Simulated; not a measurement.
Harmonic frequencies (cm⁻¹) at PBE0-D4/def2-TZVP from the program: 167, 234, 236, 391, 420, 512, 669, 746, 810, 954, 1008, 1049, 1072, 1115, 1168, 1262, 1397, 1441, 1459, 1474, 1712, 3038, 3092, 3107, 3115, 3139, 3154.

Task: Which molecule is it?
A. `CC1=CC[Te]1`
B. `[SiH3]B[SiH2]Cl`
C. `C=C[Te]C=C`
D. `CB1B[SiH2]1`

Result: A.

Wall-clock times of runs on species here: PBE0-D4/def2-TZVP vibrational analysis (4 runs), 2 to 5.2 min each. They ran on 2 to 4 threads of various Arm Neoverse and Intel Xeon processors. Shared hosts; development build.
